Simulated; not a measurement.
Reactions of `C[Se]C=N`.

Calculated with an electronic-structure code (gas phase, PBE0-D4/def2-TZVP geometries, no zero-point term in ΔE). CCSD(T)/CBS is the MP2 limit (def2-TZVPP, def2-QZVPP) plus CCSD(T) − MP2 in def2-TZVPP, frozen cores. This one scheme is used for every species. Functionals use def2-TZVPP. B3LYP here is the variant with VWN-RPA as its local correlation; programs differ in this. Elements past krypton have def2 core potentials. For As, I, Se outer-core shells are correlated without core-valence functions, which leaves a few kJ/mol of doubt a bond. Scalar relativity is left out up to krypton. One conformer a species, not always the lowest.

| reaction | B3LYP-D4 (kcal/mol) | PBE0-D4 (kcal/mol) | ωB97M-V (kcal/mol) | r2SCAN-D4 (kcal/mol) | CCSD(T)/CBS(def2) (kcal/mol) |
| --- | --- | --- | --- | --- | --- |
| `C[Se]C=N` + arsine → `C[Se][AsH2]` + `C=N` | -12.0 | -11.6 | -12.0 | -10.0 | -12.6 |
| `C[Se]C=N` + HI → `N=CI` + `C[SeH]` | 4.2 | 4.7 | 4.5 | 4.8 | 4.0 |
| `C[Se]C=N` + `C=CC1(C)CO1` → `C=C[Se]C=N` + `CC1(C)CO1` | -1.6 | -1.9 | -1.1 | -2.4 | -1.1 |
| `C[Se]C=N` + `[SiH3][SeH]` → `C[Se][Se][SiH3]` + `C=N` | -9.1 | -8.2 | -8.4 | -6.4 | -9.1 |
| `C[Se]C=N` + `NC(F)S` → `CSC(N)F` + `N=C[SeH]` | -2.1 | -2.1 | -2.6 | -2.2 | -2.1 |
| `C[Se]C=N` + `CNC=O` → `CN(C=N)C=O` + `C[SeH]` | -4.2 | -4.8 | -5.0 | -4.5 | -4.5 |
| `C[Se]C=N` + PH₃ → `C[Se]P` + `C=N` | -8.2 | -8.4 | -8.7 | -6.9 | -9.4 |

Largest T1 diagnostic: 0.015, for `CN(C=N)C=O`.

Wall-clock times of runs on species here (2 to 14 atoms): PBE0-D4/def2-TZVPP single point (19 runs), 0.35 to 4.1 s each; CCSD(T)/def2-TZVPP single point (19 runs), 0.8 s to 7.9 min each. They ran on 2 to 4 threads of various AMD EPYC, Arm Neoverse and Intel Xeon processors (where recorded). Some hosts were shared, so the times are rough. The program was a development build.
